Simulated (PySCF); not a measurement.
# Heavy-atom effects in SMILES [O+]#[C-]->[W](<-[C-]#[O+])(<-[C-]#[O+])(<-[C-]#[O+])(<-[C-]#[O+])<-[C-]#[O+], C$_{6}$O$_{6}$W

Geometry (Å), atoms numbered from 1 in this order:
```xyz
13

W     0.003   -0.004    0.002
C    -0.016   -0.015    2.074
O    -0.030   -0.021    3.216
C     0.020    0.008   -2.070
O     0.029    0.015   -3.212
C     2.075    0.002    0.020
O     3.217    0.005    0.031
C    -2.069   -0.010   -0.018
O    -3.211   -0.014   -0.031
C     0.002    2.068    0.012
O     0.000    3.210    0.018
C     0.004   -2.077   -0.008
O     0.006   -3.219   -0.012
```

Level of theory for the GIAO shieldings: PBE0/x2c-SVPall-2c (x2c-SVPall-2c with s functions decontracted on W), gas phase, Gaussian nuclear model, structure from PBE0-D3(BJ)/def2-SVP (PySCF 2.14 with density-fitted X2C routines).

Equivalent atoms are averaged.

Isotropic shieldings, scalar-relativistic X2C:
```tsv
atoms	σ (ppm)
W1	5144
O3/O5/O7/O9/O11/O13	-37.0
C2/C4/C6/C8/C10/C12	-2.8
```

Question: Give the shieldings of the two-component calculation and the changes.

Answer: 
```json
{"atoms": "W1", "place against the nearest atom past Zn": "itself", "spin change": "+3639", "σ, full (ppm)": "8784"}
{"atoms": "O3/O5/O7/O9/O11/O13", "place against the nearest atom past Zn": "2 bonds away", "spin change": "-2.5", "σ, full (ppm)": "-39.5"}
{"atoms": "C2/C4/C6/C8/C10/C12", "place against the nearest atom past Zn": "bonded", "spin change": "+15.8", "σ, full (ppm)": "13.0"}
```

Spin change: spin–orbit X2C less spin-free X2C; at a heavy nucleus it also holds the spin-dependent field terms, which shield all compounds of the element alike (a few ppm at F already). At C2/C4/C6/C8/C10/C12 (bonded): shielded by 15.8 ppm, so its chemical shift falls against a spin-free estimate.

Question: How much does spin–orbit coupling lower the total energy, and what happens to the HOMO–LUMO gap?

Answer: With screened-nuclear spin–orbit coupling the energy falls by 321.0 eV, nearly all of it in the cores of the heavy atoms; the gap goes from 5.23 to 5.06 eV.

Cost: of two timed runs behind this (inputs of 13 atoms), the shorter needed 3.7 min of wall time and the longer 13 min, on one thread of Arm Neoverse V2. The hosts were shared, so the times are rough.
